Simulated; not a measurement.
One start relaxed at several levels (unnamed code in def2-TZVP; correlated levels with the program's default frozen cores; PBE unrestricted, r2SCAN unrestricted, B3LYP (VWN5) unrestricted, PBE0 unrestricted, CCSD(T) unrestricted): germanium monoxide, multiplicity 1.

```xyz
2

Ge     0.7718    -0.0041    -0.0058
O     -0.7718     0.0041     0.0058
```
Charge 0, spin multiplicity 1.

CCSD(T) started from a stationary point reached with PBE0/def2-TZVP. Bonds are judged by distance (1.2 times the sum of covalent radii, 1.32 for bridging hydrogen, 1.5 where pieces are held stiffly; atoms across a flat four-ring of two O, N, S or halogen bridges, and doubly bridged s-block atoms, are not joined).

```tsv
level	first stationary point	lowering from it (kcal/mol)	final structure	point group	Ge–O bonds (Å)	lowest mode (cm⁻¹)	rough cost (core-s, shared machine)
PBE	minimum	0.0	same bonds	C∞v	1.647	958	20
r2SCAN	minimum	0.0	same bonds	C∞v	1.629	1007	30
B3LYP (VWN5)	minimum	0.0	same bonds	C∞v	1.633	1002	30
PBE0	minimum	0.0	same bonds	C∞v	1.623	1029	30
CCSD(T)	minimum	0.0	same bonds	C∞v	1.636	982	1000 (from a pre-relaxed start)
```

No other multiplicity that converged ends lower.
PBE, r2SCAN, B3LYP (VWN5), PBE0: At the end point <S²> = 0.00.
CCSD(T): At the end point <S²> of the reference = 0.00.
CCSD(T): The T1 diagnostic is 0.026, a warning sign for a single-reference method.
